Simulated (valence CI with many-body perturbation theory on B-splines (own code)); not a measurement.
## Mt⁵⁹⁺: input, log and results

Calculated by configuration interaction combined with many-body perturbation theory (CI+MBPT): four valence electrons over a frozen Dirac-Fock core [Kr] 4d10, radial functions for each j: 8 s, 8 p, 9 d, 9 f, 6 g, 3 h, 2 i, with the one-electron correlation potential Σ1 (screened to all orders), the two-electron term Σ2, the three-electron term Σ3, Breit, model QED; selected single and double excitations, second order for the rest, scaled by the run's own slope (own B-spline code, finite nucleus).

Command, and the settings that its task file holds:

```sh
python run_cv.py task.json out
```

```
atom Mt  Z=109  mass_number=277  rms_radius_fm=6.0196
core [Kr] 4d10
valence 4f4
avg = 1
basis = L
breit = 1
cap = 40000
capref = 1200
cscale = 1
de = 0.0
dress = 0
eps = 2e-08
extrap = 1
h = 0.27
hh = 1
l2 = 3
lcore = 6
maxit = 60
n2 = 5
natural = 1
nlev = 60
nno = [5, 5, 6, 7, 5, 3, 2]
nroot = 26
nsp = [3, 3, 3, 2, 1, 0, 0]
pt2 = 1
qed = 1
rpa = 1
s1 = 1
s2 = 1
s3 = 1
screen = 1
tol = 2e-05
whole = 1
```

(1) Roughly how long does this run take on one core of Intel(R) Xeon(R) Processor @ 2.30GHz, and how much memory?

Log. The first blocks belong to the next ion, which gives the ionisation energy. Fields: 2J, parity (1 odd), roots, reference size, generating configurations, candidates as configurations/state functions, variational space P, stored matrix elements, Davidson steps; e2 is the range of second-order energies in hartree. The first line gives the box (bohr), its intervals, the orbitals and the steps of their self-consistent field. Window is the range of levels sought, series limit the energy at which the first omitted orbital would enter, core excitation an estimate of the first excitation out of the core, left out the lowest levels not solved, and shifts from estimates the range by which levels moved from their first estimate, all in cm⁻¹.

```
rmax 2.5 intervals 56 orbitals 82 references ['4f4', '4f3 5s', '4f3 5p', '4f3 5d', '4f2 5s2'] scf 3 t 1.3
2J=9 par=1 roots 2 ref 39 generators 3 cand 3302/12188 P 1076/3902 nnz 5e+06 it 4
2J=9 par=1 roots 2 ref 39 generators 4 cand 2242/8325 P 1773/6399 nnz 1.2e+07 it 4
   second order: generators 7 cand 4707/17371 e2 -0.00003 -0.00001
2J=3 par=1 roots 2 ref 33 generators 3 cand 3212/8727 P 1320/3580 nnz 3.8e+06 it 4
2J=3 par=1 roots 2 ref 33 generators 4 cand 1908/5180 P 1993/5464 nnz 8.1e+06 it 4
   second order: generators 7 cand 4307/11543 e2 -0.00002 -0.00001
2J=5 par=1 roots 2 ref 42 generators 3 cand 3357/11441 P 1121/4000 nnz 5e+06 it 4
2J=5 par=1 roots 2 ref 42 generators 4 cand 2253/7483 P 1967/6870 nnz 1.3e+07 it 4
   second order: generators 6 cand 3035/9926 e2 -0.00003 -0.00001
reference levels 817, estimated 100, window 871982 1/cm; series limit 17652990, core excitation 3256280
2J=8 par=0 roots 12 ref 59 generators 5 cand 4931/64059 P 496/7967 nnz 1.6e+07 it 4
2J=8 par=0 roots 12 ref 59 generators 5 cand 4593/58649 P 1720/23661 nnz 1.3e+08 it 5
   second order: generators 5 cand 3369/42955 e2 -0.00084 -0.00026
2J=4 par=0 roots 11 ref 52 generators 5 cand 4886/48482 P 641/7990 nnz 1.5e+07 it 8
2J=4 par=0 roots 11 ref 52 generators 5 cand 4448/43019 P 2346/24522 nnz 1.3e+08 it 7
   second order: generators 5 cand 2743/26487 e2 -0.00040 -0.00012
2J=0 par=0 roots 4 ref 14 generators 4 cand 4156/9347 P 2930/7308 nnz 1e+07 it 4
2J=0 par=0 roots 4 ref 14 generators 4 cand 2041/4552 P 3881/9534 nnz 1.8e+07 it 4
   second order: generators 6 cand 5952/19562 e2 -0.00002 -0.00001
2J=10 par=0 roots 9 ref 48 generators 4 cand 4909/61756 P 455/7992 nnz 1.7e+07 it 5
2J=10 par=0 roots 9 ref 48 generators 4 cand 4601/56304 P 1530/22985 nnz 1.3e+08 it 7
   second order: generators 4 cand 3526/41311 e2 -0.00081 -0.00027
2J=2 par=0 roots 5 ref 30 generators 3 cand 4751/30640 P 972/8000 nnz 1.6e+07 it 5
2J=2 par=0 roots 5 ref 30 generators 3 cand 4067/25169 P 3245/22576 nnz 1.1e+08 it 6
   second order: generators 3 cand 1794/10593 e2 -0.00004 -0.00002
2J=12 par=0 roots 9 ref 39 generators 4 cand 4855/55093 P 502/7979 nnz 1.6e+07 it 5
2J=12 par=0 roots 9 ref 39 generators 4 cand 4506/49652 P 1862/23565 nnz 1.3e+08 it 5
   second order: generators 4 cand 3146/34066 e2 -0.00072 -0.00022
2J=14 par=0 roots 6 ref 25 generators 3 cand 4644/44883 P 550/7999 nnz 1.7e+07 it 4
...
2J=16 par=0 roots 6 ref 18 generators 4 cand 3766/28610 P 2804/24003 nnz 1.3e+08 it 5
   second order: generators 4 cand 1691/12601 e2 -0.00009 -0.00005
2J=18 par=0 roots 2 ref 7 generators 2 cand 3607/23528 P 879/7981 nnz 1.7e+07 it 4
2J=18 par=0 roots 2 ref 7 generators 2 cand 3010/18052 P 2145/17781 nnz 7.8e+07 it 4
   second order: generators 2 cand 1744/8252 e2 -0.00003 -0.00002
2J=20 par=0 roots 2 ref 3 generators 2 cand 2811/14908 P 1306/7998 nnz 1.7e+07 it 4
2J=20 par=0 roots 2 ref 3 generators 2 cand 1902/9408 P 2280/13249 nnz 4.4e+07 it 4
   second order: generators 2 cand 928/4157 e2 -0.00002 -0.00001
left out: unestimated 1276635, estimated 948699, shifts from estimates -41 to 55
operators 4.4
```

The Davidson iterations converged.

No measured spectrum was set against this ion. As an estimate, large intervals hold to a few tenths of a per cent, small ones and those within an open d or f shell to about a per cent. Only levels of the ground parity were solved; by the run's estimate the other parity begins above the list, which can be wrong where configurations are misplaced. The start configuration was taken from a lighter ion of the sequence.

```yaml
Valence_energy: -565.3987 hartree
Ionisation_energy: 3694.4 eV
Reference_configurations_for_the_orbitals: 4f4, 4f3 5s, 4f3 5p, 4f3 5d, 4f2 5s2
Radial_orbitals: 82
Box_radius: 2.489 bohr
Largest_variational_space: 24522
Lowest_levels: (4f5/2^4) J=4 0, (4f5/2^4) J=2 56679, (4f5/2^4) J=0 183780, (4f5/2^3 4f7/2) J=5 [a] 267410, (4f5/2^3 4f7/2) J=4 [a] 299050, (4f5/2^3 4f7/2) J=1 [a] 314220, (4f5/2^3 4f7/2) J=6 [a] 320090, (4f5/2^3 4f7/2) J=7 326760, (4f5/2^3 4f7/2) J=3 [a] 329620, (4f5/2^3 4f7/2) J=8 331230, (4f5/2^3 4f7/2) J=2 [a] 333810, (4f5/2^3 4f7/2) J=3 [b] 341820, (4f5/2^3 4f7/2) J=2 [b] 356710, (4f5/2^3 4f7/2) J=5 [b] 378140 cm⁻¹
```

Levels are named by their leading jj configuration (3d3/2^4 stands for four electrons in 3d with j = 3/2), which in mixed levels can hold well under half, so a name can repeat and another be missing. Letters in brackets count levels of one name in rising energy.

Answers

(1) 3.4 min on 1 thread of Intel(R) Xeon(R) Processor @ 2.30GHz (shared host), peak memory 1.3 GiB.
